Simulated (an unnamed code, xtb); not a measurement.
## Two conformers of C2H4BI

Structure X is `C=CBI`, a singlet and structure Y is `C=CBI`, a singlet. Both are isolated molecules in the gas phase, relaxed with B3LYP-D3(BJ)/def2-SVP.

X (Å):

```xyz
8

C     1.0579    0.3382   -0.1182
C     0.4118    0.4189   -1.2975
B     0.9132   -0.7965    0.9123
I    -0.3893   -2.4807    0.6094
H    -0.2931   -0.3582   -1.6124
H     1.5155   -0.8177    1.9507
H     1.7504    1.1524    0.1343
H     0.5600    1.2561   -1.9879
```

Y (Å):

```xyz
8

C     1.5395    1.4906   -1.3181
C     1.0139    0.3264   -1.7524
B     0.7366   -0.8123   -0.7639
I    -0.0973   -2.6712   -1.4277
H     1.7765    1.6446   -0.2598
H     1.7529    2.3290   -1.9908
H     0.7932    0.2187   -2.8206
H     0.9664   -0.7277    0.4124
```

Task: Which of the two would you expect CCSD(T)/def2-SVP + ΔMP2/def2-TZVPP electronic energies to favour?

Result: Structure Y; the calculation gives E(Y) − E(X) = −1.06 kcal/mol.

Level by level:

```
                             level               geometry  E(Y) − E(X) (kcal/mol)  departure from the last row (kcal/mol)  job, with rough time for the two
             B3LYP-D3(BJ)/def2-SVP  B3LYP-D3(BJ)/def2-SVP                     −0.99                                   +0.08                optimisation, 51 s
                       HF/def2-SVP  B3LYP-D3(BJ)/def2-SVP                     −1.38                                   −0.31           part of the CCSD(T) run
                      MP2/def2-SVP  B3LYP-D3(BJ)/def2-SVP                     −1.21                                   −0.15           part of the CCSD(T) run
                  CCSD(T)/def2-SVP  B3LYP-D3(BJ)/def2-SVP                     −1.13                                   −0.06                      single point
CCSD(T)/def2-SVP + ΔMP2/def2-TZVPP  B3LYP-D3(BJ)/def2-SVP                     −1.06                                                        single point, 40 s
```

None of the levels shown reverses the order. The largest departure from CCSD(T)/def2-SVP + ΔMP2/def2-TZVPP is that of HF/def2-SVP, 0.31 kcal/mol. Levels run at GFN2-xTB geometries aren't shown. The last row adds to CCSD(T) the change of the MP2 difference between the two basis sets, here +0.06 kcal/mol.

With harmonic frequencies from B3LYP-D3(BJ)/def2-SVP (ideal gas, rigid rotor, one conformer each, 298.15 K, 1 atm): on the last row, ΔE + ΔZPE = −1.05, ΔH = −1.02, ΔG = −1.00 kcal/mol.

The correlated steps freeze 7 core orbitals; the filled d shell of I is correlated, in a basis made for valence electrons. Atoms past krypton carry core potentials in the def2 sets and no spin–orbit term is included. Run with the unnamed code; the last row on 1 thread of Arm Neoverse V1 on a shared host.

Timing: 14 timed runs behind this (inputs of 8 atoms), on one thread of Arm Neoverse V1. The machines were shared, and the unnamed code was a development build.
